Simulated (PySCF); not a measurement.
PySCF input (M06-L/def2-TZVPD):

```python
from pyscf import gto, scf, dft

mol = gto.M(
    atom='''
    K    -0.00000000   -0.00000000   -1.30365535
    S     0.00000000    0.00000000    1.54809072
    ''',
    basis='def2-tzvpd',
    charge=0,
    spin=1,
    symmetry='C2v',
    verbose=4,
)

mf = dft.UKS(mol, xc='m06l').density_fit(auxbasis='def2-universal-jkfit')
mf.grids.level = 4
mf.conv_tol = 1e-9
mf.max_cycle = 100
mf.max_memory = 1500
mf.kernel()
if not mf.converged:
    mf = mf.newton()
    mf.kernel(mf.make_rdm1())
mf.analyze()
```

Output:

```
PySCF version 2.14.0

[INPUT] verbose = 4
[INPUT] num. atoms = 2
[INPUT] num. electrons = 35
[INPUT] charge = 0
[INPUT] spin (= nelec alpha-beta = 2S) = 1
[INPUT] symmetry C2v subgroup None
[INPUT] Mole.unit = angstrom
[INPUT] Symbol           X                Y                Z      unit          X                Y                Z       unit  Magmom
[INPUT]  1 K      0.000000000000   0.000000000000  -1.303655350000 AA    0.000000000000   0.000000000000  -2.463551572324 Bohr   0.0
[INPUT]  2 S      0.000000000000   0.000000000000   1.548090720000 AA    0.000000000000   0.000000000000   2.925467476781 Bohr   0.0

nuclear repulsion = 56.4110086139892
point group symmetry = Coov, use subgroup C2v
symmetry origin: [ 0.00000000e+00  0.00000000e+00 -7.01898273e-09]
symmetry axis x: [1. 0. 0.]
symmetry axis y: [0. 1. 0.]
symmetry axis z: [0. 0. 1.]
num. orbitals of irrep A1 = 37
num. orbitals of irrep A2 = 7
num. orbitals of irrep B1 = 19
num. orbitals of irrep B2 = 19
number of shells = 30
number of NR pGTOs = 140
number of NR cGTOs = 82
basis = def2-tzvpd
ecp = {}

******** <class 'pyscf.df.df_jk.DFSymAdaptedUKS'> ********
method = DFSymAdaptedUKS
initial guess = minao
damping factor = 0
level_shift factor = 0
DIIS = <class 'pyscf.scf.diis.CDIIS'>
diis_start_cycle = 1
diis_space = 8
diis_damp = 0
SCF conv_tol = 1e-09
SCF conv_tol_grad = None
SCF max_cycles = 100
direct_scf = False
number electrons alpha = 18  beta = 17
XC library pyscf.dft.libxc version 7.1.2
    S. Lehtola, C. Steigemann, M. J. T. Oliveira, and M. A. L. Marques,  SoftwareX 7, 1–5 (2018)
XC functionals = m06l
    Y. Zhao and D. G. Truhlar,  J. Chem. Phys. 125, 194101 (2006)
    Y. Zhao and D. G. Truhlar,  J. Chem. Phys. 125, 194101 (2006)
    Y. Zhao and D. G. Truhlar,  Theor. Chem. Acc. 120, 215 (2008)
radial grids:
    Treutler-Ahlrichs [JCP 102, 346 (1995); DOI:10.1063/1.469408] (M4) radial grids

becke partition: Becke, JCP 88, 2547 (1988); DOI:10.1063/1.454033
pruning grids: <function nwchem_prune>
grids dens level: 4
symmetrized grids: C2v
atomic radii adjust function: <function treutler_atomic_radii_adjust>
small_rho_cutoff = 0
Freeze 0 electrons in irreps []
    35 free electrons in irreps A1 A2 B1 B2
[...]
beta  HOMO (B1) = -0.125425303585557  LUMO (B2) = -0.101497000868871
  HOMO = -0.125425303586  LUMO = -0.101497000869  gap/eV = 0.65112
Extra cycle  E= -998.106363453343  delta_E= -7.28e-12  |g|= 8.6e-07  |ddm|= 1.55e-05
converged SCF energy = -998.106363453343  <S^2> = 0.75716989  2S+1 = 2.0071571
**** SCF Summaries ****
Total Energy =                        -998.106363453342965
Nuclear Repulsion Energy =              56.411008613989246
One-electron Energy =                -1488.787041022205358
Two-electron Energy =                  434.269668954873168
Two-electron Coulomb Energy =          493.486333063850964
DFT Exchange-Correlation Energy =      -59.216664108977824
HOMO-LUMO gap [eV] =                     0.651122282027136
Wave-function symmetry = B2
alpha occupancy for each irrep:     A1   A2   B1   B2
                                    10    0    4    4
beta  occupancy for each irrep:     A1   A2   B1   B2
                                    10    0    4    3
**** MO energy ****
alpha MO #1 (A1 #1), energy= -129.409626121407 occ= 1
alpha MO #2 (A1 #2), energy= -88.4235248053142 occ= 1
alpha MO #3 (A1 #3), energy= -13.1524299528914 occ= 1
alpha MO #4 (B2 #1), energy= -10.4390360317852 occ= 1
alpha MO #5 (B1 #1), energy= -10.4388894249398 occ= 1
alpha MO #6 (A1 #4), energy= -10.4383423240913 occ= 1
alpha MO #7 (A1 #5), energy= -7.78122742247228 occ= 1
alpha MO #8 (B2 #2), energy= -5.7011042238038 occ= 1
alpha MO #9 (A1 #6), energy= -5.68447146948741 occ= 1
alpha MO #10 (B1 #2), energy= -5.6843138404324 occ= 1
alpha MO #11 (A1 #7), energy= -1.3553535247147 occ= 1
alpha MO #12 (B2 #3), energy= -0.724467098134035 occ= 1
alpha MO #13 (B1 #3), energy= -0.723393706818339 occ= 1
alpha MO #14 (A1 #8), energy= -0.718929536859079 occ= 1
alpha MO #15 (A1 #9), energy= -0.540878226887418 occ= 1
alpha MO #16 (B2 #4), energy= -0.183449360500825 occ= 1
alpha MO #17 (A1 #10), energy= -0.154663428428528 occ= 1
alpha MO #18 (B1 #4), energy= -0.146115145924767 occ= 1
alpha MO #19 (A1 #11), energy= -0.0519616163920631 occ= 0
alpha MO #20 (B2 #5), energy= -0.00854447151724891 occ= 0
alpha MO #21 (B1 #5), energy= -0.00585652123297109 occ= 0
alpha MO #22 (A1 #12), energy= 0.0131202948408067 occ= 0
alpha MO #23 (A1 #13), energy= 0.0453987082034688 occ= 0
alpha MO #24 (B2 #6), energy= 0.057147840380166 occ= 0
alpha MO #25 (B1 #6), energy= 0.0614273683383111 occ= 0
alpha MO #26 (A1 #14), energy= 0.0626291790016004 occ= 0
alpha MO #27 (A2 #1), energy= 0.0671506756763532 occ= 0
alpha MO #28 (A1 #15), energy= 0.0671945978890833 occ= 0
alpha MO #29 (B2 #7), energy= 0.0888960066893993 occ= 0
alpha MO #30 (A1 #16), energy= 0.0909790647292219 occ= 0
alpha MO #31 (B1 #7), energy= 0.0965650449211655 occ= 0
alpha MO #32 (B2 #8), energy= 0.104720546381019 occ= 0
alpha MO #33 (B1 #8), energy= 0.109559264848848 occ= 0
alpha MO #34 (A1 #17), energy= 0.14741130036003 occ= 0
alpha MO #35 (A2 #2), energy= 0.206651036307367 occ= 0
alpha MO #36 (A1 #18), energy= 0.207118293441479 occ= 0
alpha MO #37 (A1 #19), energy= 0.226070755818465 occ= 0
alpha MO #38 (B2 #9), energy= 0.226946024262576 occ= 0
alpha MO #39 (A1 #20), energy= 0.232427983625124 occ= 0
alpha MO #40 (A2 #3), energy= 0.232437697934565 occ= 0
alpha MO #41 (B1 #9), energy= 0.233790641847262 occ= 0
alpha MO #42 (A1 #21), energy= 0.237145170250314 occ= 0
alpha MO #43 (B2 #10), energy= 0.276696391170432 occ= 0
alpha MO #44 (B1 #10), energy= 0.282812612014181 occ= 0
alpha MO #45 (A1 #22), energy= 0.287979246033114 occ= 0
alpha MO #46 (B2 #11), energy= 0.434539489373741 occ= 0
alpha MO #47 (B1 #11), energy= 0.453856677644403 occ= 0
alpha MO #48 (A1 #23), energy= 0.526491180026294 occ= 0
alpha MO #49 (A1 #24), energy= 0.560442574656545 occ= 0
alpha MO #50 (A2 #4), energy= 0.562502382548098 occ= 0
alpha MO #51 (B2 #12), energy= 0.593051645868474 occ= 0
alpha MO #52 (A1 #25), energy= 0.599153851372066 occ= 0
alpha MO #53 (B1 #12), energy= 0.617411794933473 occ= 0
alpha MO #54 (B2 #13), energy= 0.648270373115981 occ= 0
alpha MO #55 (B1 #13), energy= 0.650018192820873 occ= 0
alpha MO #56 (A1 #26), energy= 0.782393666158899 occ= 0
alpha MO #57 (A1 #27), energy= 0.878227079250408 occ= 0
alpha MO #58 (A1 #28), energy= 1.0310204967979 occ= 0
alpha MO #59 (A2 #5), energy= 1.10671723024631 occ= 0
alpha MO #60 (A1 #29), energy= 1.10680662447421 occ= 0
alpha MO #61 (B2 #14), energy= 1.12261216674255 occ= 0
alpha MO #62 (B1 #14), energy= 1.12538879816939 occ= 0
alpha MO #63 (A1 #30), energy= 1.20122755014423 occ= 0
alpha MO #64 (A1 #31), energy= 1.72857861456977 occ= 0
alpha MO #65 (A2 #6), energy= 1.73193487487362 occ= 0
alpha MO #66 (B2 #15), energy= 1.76004385438267 occ= 0
alpha MO #67 (B1 #15), energy= 1.76205745079632 occ= 0
alpha MO #68 (A1 #32), energy= 1.76740625814345 occ= 0
alpha MO #69 (B2 #16), energy= 1.77130741633515 occ= 0
alpha MO #70 (A2 #7), energy= 1.77574127414563 occ= 0
alpha MO #71 (B2 #17), energy= 1.79773151681784 occ= 0
alpha MO #72 (B1 #16), energy= 1.80559207451726 occ= 0
alpha MO #73 (A1 #33), energy= 1.80995158980496 occ= 0
alpha MO #74 (B1 #17), energy= 1.83394234303717 occ= 0
alpha MO #75 (A1 #34), energy= 1.958293869035 occ= 0
alpha MO #76 (B2 #18), energy= 2.03233144744941 occ= 0
alpha MO #77 (B1 #18), energy= 2.09135263543178 occ= 0
alpha MO #78 (A1 #35), energy= 2.22084334360352 occ= 0
alpha MO #79 (B2 #19), energy= 9.04705051139027 occ= 0
alpha MO #80 (B1 #19), energy= 9.07351551872842 occ= 0
alpha MO #81 (A1 #36), energy= 9.18603457717595 occ= 0
alpha MO #82 (A1 #37), energy= 18.4080112538212 occ= 0
beta  MO #1 (A1 #1), energy= -129.409637534594 occ= 1
beta  MO #2 (A1 #2), energy= -88.4174059354481 occ= 1
beta  MO #3 (A1 #3), energy= -13.152431068508 occ= 1
beta  MO #4 (B2 #1), energy= -10.4390225443071 occ= 1
beta  MO #5 (B1 #1), energy= -10.4389047958755 occ= 1
beta  MO #6 (A1 #4), energy= -10.4383487997924 occ= 1
beta  MO #7 (A1 #5), energy= -7.77888912182532 occ= 1
beta  MO #8 (B2 #2), energy= -5.68952381523878 occ= 1
beta  MO #9 (A1 #6), energy= -5.68166229726702 occ= 1
beta  MO #10 (B1 #2), energy= -5.68149824218719 occ= 1
beta  MO #11 (A1 #7), energy= -1.3554376126767 occ= 1
beta  MO #12 (B2 #3), energy= -0.724446783918966 occ= 1
beta  MO #13 (B1 #3), energy= -0.72351296103546 occ= 1
beta  MO #14 (A1 #8), energy= -0.718871777904077 occ= 1
beta  MO #15 (A1 #9), energy= -0.48619396388785 occ= 1
beta  MO #16 (A1 #10), energy= -0.133979066387571 occ= 1
beta  MO #17 (B1 #4), energy= -0.125425303585557 occ= 1
beta  MO #18 (B2 #4), energy= -0.101497000868871 occ= 0
beta  MO #19 (A1 #11), energy= -0.054413518467058 occ= 0
beta  MO #20 (B2 #5), energy= -0.0113532438437822 occ= 0
[...]
```
